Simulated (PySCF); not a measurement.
# Substituent effects on chemical shifts

Parent skeleton `[CH3:1][C:2](=[O:3])[O:4][SiH3:5]`; one hydrogen on atom 1 is replaced by X. Hydrogens on one atom are averaged.

PySCF 2.14.0 with density-fitted response routines calculation with geometry: PBE0-D3(BJ)/def2-SVP and σ from GIAO-PBE0/pcSseg-1; no solvent model, fast rotation and ring inversion assumed for equivalent nuclei, non-relativistic Hamiltonian, single conformer.

Shifts are taken against calculated references (same method and geometry level): ¹³C and ²⁹Si and ¹H vs TMS; ¹⁷O vs H2O.

Parent (X = H): C1 22.2, C2 177.9, O3 471.2, O4 201.7, Si5 -34.2, H(C1) 2.07, H(Si5) 4.74 ppm. Effects are Δδ = δ(X) − δ(H), positive for deshielding.

Q: Order these by the shift of Si5, most shielded first.
A. X = CCl3
B. X = CN
C. X = allyl
D. X = CH2SiH3

A: C (-0.2 ppm), D (+1.6 ppm), A (+3.3 ppm), B (+6.4 ppm).

Q: Order these by the shift of C1, most shielded first.
A. X = CCl3
B. X = OSiMe3
C. X = allyl
D. X = tBu
E. X = B(OMe)2
F. X = CF3

A: E (+2.9 ppm), C (+13.2 ppm), F (+20.7 ppm), D (+27.8 ppm), A (+39.7 ppm), B (+41.7 ppm).

Q: Order these by the shift of O4, most shielded first.
A. X = CF3
B. X = CN
C. X = SOCH3
D. X = CH2SiH3

A: D (-5.0 ppm), A (+1.4 ppm), B (+3.3 ppm), C (+12.1 ppm).

Unscaled 17O shifts of doubly bonded oxygen tend to come out too high, by tens of ppm or more. Experimental scales use liquid or dissolved standards, which lie at an offset from isolated H2O (liquid H2O: subtract about 36 ppm).

Timing: 10 timed runs behind this (PBE0/pcSseg-1 NMR shielding; inputs of 11 to 24 atoms) took 11 s to 2 min of wall time each (median 33 s), on one thread of various Arm Neoverse and Intel Xeon processors. The hosts were shared with other jobs.
